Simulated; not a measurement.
Reactions of C$_{2}$H$_{7}$BFGa (`B[CH2][Ga]([CH3])[F]`).

Calculated with an electronic-structure code (gas phase, PBE0-D4/def2-TZVP geometries, no zero-point term in ΔE). CCSD(T)/CBS adds triple-zeta CCSD(T) − MP2 to the extrapolated MP2 energy (def2 sets, frozen cores). This one scheme is used for every species. DFT in def2-TZVPP. Elements past krypton have def2 core potentials. For Ga, Se, Sn outer-core shells are correlated without core-valence functions, which leaves a few kJ/mol of doubt a bond. Scalar relativity is left out up to krypton. One conformer a species, not always the lowest. Close contacts that the SMILES don't draw, and that count in the energies: S···B 2.17 Å in `BC=S`.

| reaction | PBE0-D4 (kJ/mol) | HF/CBS(def2) (kJ/mol) |
| --- | --- | --- |
| `B[CH2][Ga]([CH3])[F]` + `CBBO` → `C[BH][Ga]([CH3])[F]` + `BCBO` | -7 | -10 |
| `B[CH2][Ga]([CH3])[F]` + CH₄ → `[CH3][Ga]([CH3])[F]` + `BC` | 39 | 26 |
| `B[CH2][Ga]([CH3])[F]` + `[SiH3][SnH2][Cl]` → `[CH3][Ga]([F])[SiH3]` + `B[CH2][SnH2][Cl]` | 24 | 26 |
| `B[CH2][Ga]([CH3])[F]` + `O[SiH3]` → `BO[SiH3]` + `[CH3][Ga]([CH3])[F]` | -98 | -122 |
| `B[CH2][Ga]([CH3])[F]` + H₂Se → `[CH3][Ga]([F])[SeH]` + `BC` | -83 | -101 |
| `B[CH2][Ga]([CH3])[F]` + `O[Si](O)(O)O` → `BO[Si](O)(O)O` + `[CH3][Ga]([CH3])[F]` | -89 | -111 |
| `B[CH2][Ga]([CH3])[F]` + `CBS` → `BSBC` + `[CH3][Ga]([CH3])[F]` | -35 | -41 |
| `B[CH2][Ga]([CH3])[F]` + `C=S` → `BC=S` + `[CH3][Ga]([CH3])[F]` | -4 | 29 |
| `B[CH2][Ga]([CH3])[F]` + `[OH][SnH2][F]` → `[BH2][SnH]([OH])[F]` + `[CH3][Ga]([CH3])[F]` | 45 | 35 |
| `B[CH2][Ga]([CH3])[F]` + `N=C(O)Cl` → `BOC(=N)Cl` + `[CH3][Ga]([CH3])[F]` | -57 | -78 |

Q: Give the CCSD(T)/CBS values in the same order. (Estimate.)

A: the program gave: -6, 39, 22, -103, -80, -93, -37, 8, 40, -65 kJ/mol.

Largest T1 diagnostic: 0.021, for `BC=S`.

Wall-clock times of runs on species here (3 to 12 atoms): PBE0-D4/def2-TZVPP single point (24 runs), 0.25 to 6 s each on 2 to 4 threads; PBE0-D4/def2-TZVP vibrational analysis (21 runs), 1.7 s to 4.1 min each on 2 to 4 threads, plus one NVIDIA H100 GPU for one of the runs. They ran on various AMD EPYC, Arm Neoverse and Intel Xeon processors (where recorded). Some hosts and some GPUs were shared, so the times are rough. The program was a development build.
